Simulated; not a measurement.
Species: Ac I. Configuration: [Rn] 7s2 5f1 (not the ground configuration).

Method: non-relativistic Kohn-Sham, BLYP, spin-polarised, spherical densities, point nucleus; open shells are filled with parallel spins first (spin-orbit coupling, left out, can overturn this in heavy ions); relativity is left out, which matters for an element this heavy; computed with a radial shooting solver on a logarithmic mesh with Libxc functionals.

Energy parts (Ry):
total: -47454.1535
kinetic: 47445.8024
electron-nucleus: -112627.5235
Hartree: 18554.6652
exchange-correlation: -827.0977

Orbitals (lengths in bohr, moments of r in powers of bohr):
[
 {"orbital": "1s up", "occ.": "1", "eigenvalue (Ry)": "-6890.679", "<r^4>": "3.748e-07", "<r>": "0.01699", "<1/r>": "88.44"},
 {"orbital": "1s down", "occ.": "1", "eigenvalue (Ry)": "-6890.679", "<r^4>": "3.748e-07", "<r>": "0.01699", "<1/r>": "88.44"},
 {"orbital": "2s up", "occ.": "1", "eigenvalue (Ry)": "-1185.540", "<r^4>": "0.00005900", "<r>": "0.07122", "<1/r>": "20.94"},
 {"orbital": "2s down", "occ.": "1", "eigenvalue (Ry)": "-1185.540", "<r^4>": "0.00005900", "<r>": "0.07122", "<1/r>": "20.94"},
 {"orbital": "2p up", "occ.": "3", "eigenvalue (Ry)": "-1145.555", "<r^4>": "0.00003665", "<r>": "0.06008", "<1/r>": "20.98"},
 {"orbital": "2p down", "occ.": "3", "eigenvalue (Ry)": "-1145.555", "<r^4>": "0.00003665", "<r>": "0.06008", "<1/r>": "20.98"},
 {"orbital": "3s up", "occ.": "1", "eigenvalue (Ry)": "-294.3918", "<r^4>": "0.001921", "<r>": "0.1779", "<1/r>": "8.215"},
 {"orbital": "3s down", "occ.": "1", "eigenvalue (Ry)": "-294.3859", "<r^4>": "0.001921", "<r>": "0.1779", "<1/r>": "8.215"},
 {"orbital": "3p up", "occ.": "3", "eigenvalue (Ry)": "-274.9853", "<r^4>": "0.001673", "<r>": "0.1688", "<1/r>": "8.178"},
 {"orbital": "3p down", "occ.": "3", "eigenvalue (Ry)": "-274.9799", "<r^4>": "0.001673", "<r>": "0.1688", "<1/r>": "8.178"},
 {"orbital": "3d up", "occ.": "5", "eigenvalue (Ry)": "-238.7223", "<r^4>": "0.001077", "<r>": "0.1465", "<1/r>": "8.125"},
 {"orbital": "3d down", "occ.": "5", "eigenvalue (Ry)": "-238.7184", "<r^4>": "0.001077", "<r>": "0.1465", "<1/r>": "8.125"},
 {"orbital": "4s up", "occ.": "1", "eigenvalue (Ry)": "-72.01272", "<r^4>": "0.03839", "<r>": "0.3823", "<1/r>": "3.689"},
 {"orbital": "4s down", "occ.": "1", "eigenvalue (Ry)": "-72.01039", "<r^4>": "0.03838", "<r>": "0.3823", "<1/r>": "3.689"},
 {"orbital": "4p up", "occ.": "3", "eigenvalue (Ry)": "-63.18497", "<r^4>": "0.03988", "<r>": "0.3825", "<1/r>": "3.610"},
 {"orbital": "4p down", "occ.": "3", "eigenvalue (Ry)": "-63.18250", "<r^4>": "0.03987", "<r>": "0.3825", "<1/r>": "3.610"},
 {"orbital": "4d up", "occ.": "5", "eigenvalue (Ry)": "-46.76544", "<r^4>": "0.04259", "<r>": "0.3806", "<1/r>": "3.453"},
 {"orbital": "4d down", "occ.": "5", "eigenvalue (Ry)": "-46.76247", "<r^4>": "0.04258", "<r>": "0.3806", "<1/r>": "3.453"},
 {"orbital": "4f up", "occ.": "7", "eigenvalue (Ry)": "-24.14483", "<r^4>": "0.04733", "<r>": "0.3720", "<1/r>": "3.198"},
 {"orbital": "4f down", "occ.": "7", "eigenvalue (Ry)": "-24.14006", "<r^4>": "0.04731", "<r>": "0.3720", "<1/r>": "3.198"},
 {"orbital": "5s up", "occ.": "1", "eigenvalue (Ry)": "-15.07716", "<r^4>": "0.7299", "<r>": "0.8036", "<1/r>": "1.678"},
 {"orbital": "5s down", "occ.": "1", "eigenvalue (Ry)": "-15.05280", "<r^4>": "0.7283", "<r>": "0.8031", "<1/r>": "1.679"},
 {"orbital": "5p up", "occ.": "3", "eigenvalue (Ry)": "-11.77996", "<r^4>": "0.9099", "<r>": "0.8430", "<1/r>": "1.585"},
 {"orbital": "5p down", "occ.": "3", "eigenvalue (Ry)": "-11.75320", "<r^4>": "0.9076", "<r>": "0.8424", "<1/r>": "1.586"},
 {"orbital": "5d up", "occ.": "5", "eigenvalue (Ry)": "-6.10700", "<r^4>": "1.643", "<r>": "0.9562", "<1/r>": "1.373"},
 {"orbital": "5d down", "occ.": "5", "eigenvalue (Ry)": "-6.07494", "<r^4>": "1.638", "<r>": "0.9554", "<1/r>": "1.375"},
 {"orbital": "5f up", "occ.": "1", "eigenvalue (Ry)": "-0.18015", "<r^4>": "41.18", "<r>": "1.715", "<1/r>": "0.8019"},
 {"orbital": "5f down", "occ.": "0", "eigenvalue (Ry)": "-0.14701", "<r^4>": "48.77", "<r>": "1.747", "<1/r>": "0.7940"},
 {"orbital": "6s up", "occ.": "1", "eigenvalue (Ry)": "-2.20333", "<r^4>": "20.12", "<r>": "1.827", "<1/r>": "0.7041"},
 {"orbital": "6s down", "occ.": "1", "eigenvalue (Ry)": "-2.17063", "<r^4>": "20.38", "<r>": "1.831", "<1/r>": "0.7020"},
 {"orbital": "6p up", "occ.": "3", "eigenvalue (Ry)": "-1.32913", "<r^4>": "35.88", "<r>": "2.080", "<1/r>": "0.6147"},
 {"orbital": "6p down", "occ.": "3", "eigenvalue (Ry)": "-1.30159", "<r^4>": "36.65", "<r>": "2.089", "<1/r>": "0.6117"},
 {"orbital": "7s up", "occ.": "1", "eigenvalue (Ry)": "-0.21447", "<r^4>": "1301", "<r>": "5.073", "<1/r>": "0.2446"},
 {"orbital": "7s down", "occ.": "1", "eigenvalue (Ry)": "-0.21086", "<r^4>": "1341", "<r>": "5.111", "<1/r>": "0.2426"}
]

The highest occupied level is 5f up at -2.451 eV. The density falls to 0.001 e/bohr^3 at r = 5.65 bohr. Virial ratio -V/T = 2.00018. Summed over all electrons, <r^2> = 121.6 bohr^2, which gives a Langevin (diamagnetic) susceptibility term of -96.3 x 10^-6 cm^3/mol. The spin density at the nucleus is 0.0106 e/bohr^3 (1s 0.0010, 2s -0.0248, 3s -0.0868, 4s 0.0535, 5s -0.5948, 6s 0.5103, 7s 0.1521). The electron density at the nucleus is 5.083e+05 e/bohr^3. Spin moment in Bohr magnetons: 1.

The run behind this needed 0.28 s of wall time on one thread (processor not recorded).
